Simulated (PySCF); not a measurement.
An unknown gives this computed stick spectrum. Method: TDDFT PBE0/def2-SVPD, vertical, gas phase, core orbitals frozen in the response in PySCF 2.14.0, density-fitted response routines. Geometries: GFN2-xTB, one conformer each.

```csv
state,ν̃ (cm⁻¹),f,"main configurations (H = HOMO, L = LUMO)"
S1,55370,0.062,H→L (97%)
S2,58630,0.0009,H→L+1 (98%)
S3,62790,0.0071,"H→L+3 (69%), H→L+4 (12%), H→L+5 (9%)"
S4,63720,0.123,"H→L+4 (72%), H→L+2 (10%), H→L+3 (10%)"
S5,64560,0.178,"H→L+2 (79%), H→L+3 (9%)"
S6,65670,0.021,"H-1→L (72%), H-2→L (10%)"
S7,66890,0.056,"H→L+5 (78%), H→L+3 (9%)"
S8,68250,0.0005,"H-2→L (52%), H-1→L (16%), H-1→L+1 (10%)"
```

Question: Which candidate is it? All have the formula C2H8F2Si2.
A. `F[SiH2]C[C@H](F)[SiH3]`
B. `[SiH2]([C@@H](C)F)[SiH2]F`
C. `C[Si@@H](F)C[SiH2]F`

Answer: A. Its S1 lies at 6.86 eV; the nearest of the others has S1 at 7.46 eV. S1 is HOMO→LUMO (97%). Löwdin shares by element: HOMO carbon 40%, silicon 16% or more, fluorine 13% or more (atoms not listed hold the other 31%); LUMO silicon 41%, hydrogen 18% or more (atoms not listed hold the other 41%). At the same level the other candidates give, for their lowest levels:
- `C[Si@@H](F)C[SiH2]F`: 7.46 eV (f 0.039); 7.93 eV (f 0.007); 8.02 eV (f 0.008); 8.12 eV (f 0.019); 8.31 eV (f 0.028); T1 7.05 eV; HOMO -8.87, LUMO -0.11 eV
- `C[C@@H](F)[SiH2][SiH2]F`: 6.20 eV (f 0.029); 6.70 eV (f 0.044); 7.01 eV (f 0.011); 7.23 eV (f 0.011); 7.61 eV (f 0.003); T1 5.42 eV; HOMO -8.31, LUMO -0.96 eV

Conformer computed: `[F:1][SiH2:2][CH2:3][C@H:4]([F:5])[SiH3:6]`: F1–Si2–C3–C4 -66°, Si2–C3–C4–F5 -60°.
Triplets come from the Tamm–Dancoff approximation.

Run times: 3 timed runs behind this (TDDFT PBE0/def2-SVPD; inputs of 14 atoms) took 33 to 36 s of wall time each, on one thread of Arm Neoverse V1 or Arm Neoverse V2. The hosts were shared with other jobs, which can slow a run.
